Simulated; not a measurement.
Program: an electronic-structure code. Geometries: PBE0-D4/def2-TZVP. ΔE: electronic, gas phase. CCSD(T)/CBS adds triple-zeta CCSD(T) − MP2 to the extrapolated MP2 energy (def2 sets, frozen cores). This one scheme is used for every species. One conformer a species, not always the lowest.

Consider the cleavage of the Si–B bond: `CB(F)[SiH3]` + `OC(F)[SiH3]` → `FC([SiH3])O[SiH3]` + `CBF`.

| species | CCSD/def2-TZVPP energy (Eh) |
| --- | --- |
| `CB(F)[SiH3]` | -455.24215 |
| `OC(F)[SiH3]` | -504.91874 |
| `FC([SiH3])O[SiH3]` | -795.19962 |
| `CBF` | -165.00362 |

(1) Work out ΔE.

Largest T1 diagnostic among the species: 0.013.

Answers

(1) ΔE = (-795.19962) + (-165.00362) − (-455.24215) − (-504.91874) = -0.04235 Eh = -26.6 kcal/mol. CCSD(T)/CBS gives -26.1 kcal/mol.

In def2-TZVPP, CCSD(T) changes the Hartree–Fock value by +4.9 kcal/mol (the triples alone add +0.6 kcal/mol) and MP2 changes it by +2.7 kcal/mol. From PBE to PBE0 (25 % exact exchange), in def2-TZVPP and without D4, ΔE moves by −1.8 kcal/mol.

Wall times of runs on species here: PBE0-D4/def2-TZVP vibrational analysis (3 runs), 48 s to 2.4 min each. They ran on 2 threads of AMD EPYC 7R13 or Arm Neoverse V1 (where recorded). Some shared hosts; development build.
